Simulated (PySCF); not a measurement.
Species: C8H13FN2.
SMILES: `F[C@H]1/C(=C/N(C)C)[C@]1(C)N=C`

Torsions of this conformer, `[CH2:1]=[N:2][C@@:3]1([CH3:4])/[C:5](=[CH:6]\[N:7]([CH3:8])[CH3:9])[C@@H:10]1[F:11]`: C1–N2–C3–C4 -146°, C5–C6–N7–C8 4°.

The closed-shell ground state was solved at several levels (PySCF, density fitting, gas phase, non-relativistic). The structure is a single PBE0-D3(BJ)/def2-SVP conformer in the gas phase; no vibrational or solvent corrections.

| level | basis functions | HOMO (eV) | LUMO (eV) | gap (eV) | dipole (D) |
| --- | --- | --- | --- | --- | --- |
| B3LYP/pcJ-1 | 427 | -5.67 | -0.52 | 5.15 | 4.60 |
| B3LYP/pcSseg-1 | 252 | -5.67 | -0.51 | 5.16 | 4.63 |
| PBE0/pcSseg-1 | 252 | -5.88 | -0.27 | 5.61 | 4.69 |

(1) What might CAM-B3LYP/def2-SVPD (327 basis functions) give for the same quantities?

(2) How far do the dipole and the HOMO energy spread over the levels?

Answers

(1) HOMO -7.19 eV, LUMO 0.66 eV, gap 7.85 eV, dipole 4.71 D.

(2) The dipole runs from 4.60 to 4.71 D (mean 4.66 D) and the HOMO from -7.19 to -5.67 eV.

Wall times with 24 atoms in the input: B3LYP/pcSseg-1 NMR shielding, 18 s; PBE0/pcSseg-1 NMR shielding, 20 s; TDDFT CAM-B3LYP/def2-SVPD, 51 s; B3LYP/pcJ-1 indirect spin-spin coupling, 70 s. They ran on 2 threads of AMD EPYC 9R45. This isn't a like-for-like benchmark. The hosts were shared, so the times are rough.
